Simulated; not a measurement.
Question: These are the eigenvalues of the occupied orbitals of an atom or ion with whole-number occupations (Ry). All-electron calculation, non-relativistic Kohn-Sham, PBE, spin-polarised, spherical densities, point nucleus. Program: a radial shooting solver on a logarithmic mesh with Libxc functionals.

| orbital | eigenvalue |
|---|---|
| 1s up | -8297.642 |
| 1s down | -8297.633 |
| 2s up | -1641.895 |
| 2s down | -1641.478 |
| 2p up | -1598.473 |
| 2p down | -1598.150 |
| 3s up | -581.0859 |
| 3s down | -580.8416 |
| 3p up | -560.5483 |
| 3p down | -560.3181 |
| 3d up | -522.9786 |
| 3d down | -522.6626 |
| 4s up | -283.3879 |
| 4s down | -282.5297 |
| 4p up | -273.9017 |
| 4p down | -273.0285 |
| 4d up | -257.0899 |

Which element is it, and in what charge state? The configuration may be excited. Open shells, if any, are filled with parallel spins first.

Answer: Z = 96, curium, charge +57: Cm57+ in [Kr] 4d3. The list shows which subshells hold electrons but not how many an open one holds; the 1s level, -4148.8 hartree, gives Z - s = 91.1 by -(Z - s)^2/2, which with screening narrows Z to a few neighbours, and the depths of the outer levels then fix element, charge and occupations together.

Timing: the calculation behind this needed 0.14 s on one thread (processor not recorded).
